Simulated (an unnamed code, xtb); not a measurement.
GFN2-xTB against B3LYP (VWN5)-D3(BJ) for B3H3O3 (SMILES B1OBOBO1), multiplicity 1. Each level is taken at its own relaxed geometries (xtb for GFN2-xTB; the unnamed code for the rest; where no basis is named, def2-TZVP; DFT functionals carry a dispersion term only where D3 is named).

The structure compared is the lowest at B3LYP (VWN5)-D3(BJ) among those that both levels reach and that pass the checks made (modes over 15 cm⁻¹, clear bonding, no singlet with degenerate open orbitals and, where defined, T1 under 0.022 for singlets or 0.03 for open shells and <S²> within 0.1 of the pure value). Its geometry at B3LYP (VWN5)-D3(BJ):

```xyz
9

B     -1.1828    -0.5618    -0.4358
O     -0.3609     0.0988    -1.3195
B      0.8197     0.6611    -0.8919
O      1.1755     0.5583     0.4331
B      0.3631    -0.0993     1.3277
O     -0.8146    -0.6570     0.8864
H     -2.1993    -1.0446    -0.8103
H      1.5242     1.2293    -1.6585
H      0.6751    -0.1847     2.4688
```
Charge 0, spin multiplicity 1.

```csv
quantity,GFN2-xTB,B3LYP (VWN5)-D3(BJ),GFN2-xTB − B3LYP (VWN5)-D3(BJ)
mean B–H bond (Å),1.170,1.186,-0.016
mean O–B bond (Å),1.360,1.376,-0.016
highest mode (cm⁻¹),2650,2704,-53
harmonic zero-point energy (kcal/mol),32.55,34.44,-1.89
```

The ab initio and DFT runs are restricted. Only some starts were tried; other isomers or loose complexes may lie lower. Modes are matched by rank, not by symmetry. 

B3LYP (VWN5)-D3(BJ) is itself an approximate functional, so these are differences between two approximations. Differences are taken before rounding.
Bonds are judged by distance (1.2 times the sum of covalent radii, 1.32 for bridging hydrogen, 1.5 where pieces are held stiffly; atoms across a flat four-ring of two O, N, S or halogen bridges, and doubly bridged s-block atoms, are not joined).
